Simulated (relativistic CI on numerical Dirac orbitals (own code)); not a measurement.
Computed by Dirac-Coulomb-Breit CI, KLI orbitals optimised for each configuration, QED by a radiative potential, unscaled Slater integrals (own radial code, finite nucleus).

The strongest absorption lines from the ground level of an ion, among the configurations computed and to levels below about 366 eV (vacuum wavelength in Å, gf): 37.070 (0.16), 37.770 (0.069), 37.997 (0.095), 38.424 (0.89), 38.491 (0.49), 38.802 (0.048), 109.15 (1.7), 206.02 (0.44).

Task: Which ion is it?
A. Ra²⁹⁺
B. Ra²⁷⁺
C. Rn²⁵⁺
D. Th²⁹⁺

Result: B. Ra²⁷⁺ has 61 electrons and the ground level 4f14 5s 2S_1/2; the strongest line goes to 4f14 5p 2P°_3/2. The pattern of lines fixes the number of electrons, and along that sequence the line energies rise steadily with the charge (about as its square where n changes within one kind of shell, about linearly where n is kept but much faster in heavy ions where fine structure, which grows about as Z⁴, sets the gap, and irregularly where shells cross), which fixes Z. Configurations outside the model, such as inner-shell arrays, can give stronger lines. At this charge energies of transitions that change n are usually good to better than 1 %, and those within a shell (Δn = 0) to a few per cent.

LS names give the leading component of a level, which can be under half, so a name can repeat, a term be missing and a line seem to break the LS rules.

The run behind this took 5.4 s on one thread (processor not recorded).
